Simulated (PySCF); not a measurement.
Ligand exchange on a metal centre used in film growth or etching (Zn OH-N(CH3)2). Gas-phase values, no solvent. One relaxed conformer stands for each flexible species; it need not be the lowest.

The HOMO from two functionals at the same geometries (BP86-D3(BJ)/def2-SVP), both in PySCF: PBE-D3(BJ)/def2-TZVP and TPSSh-D3(BJ)/def2-TZVP. 

```json
[
 {"species": "0 of 2 OH replaced by N(CH3)2 ([Zn(OH)2])", "PBE-D3(BJ)/def2-TZVP (eV)": "-6.75"},
 {"species": "1 of 2 OH replaced by N(CH3)2 ([Zn(OH)(N(CH3)2)])", "PBE-D3(BJ)/def2-TZVP (eV)": "-4.72"},
 {"species": "2 of 2 OH replaced by N(CH3)2", "PBE-D3(BJ)/def2-TZVP (eV)": "-4.52"}
]
```

Problem. What does TPSSh-D3(BJ)/def2-TZVP give for each?

Solution. 
- 0 of 2 OH replaced by N(CH3)2 ([Zn(OH)2]): -7.46
- 1 of 2 OH replaced by N(CH3)2 ([Zn(OH)(N(CH3)2)]): -5.26
- 2 of 2 OH replaced by N(CH3)2: -5.05
Over these rows, drawn at random from the members with no instability flagged (it was tested for open shells, ions and some series alone), PBE minus TPSSh-D3(BJ): mean +0.59 eV, from +0.53 eV to +0.71 eV.
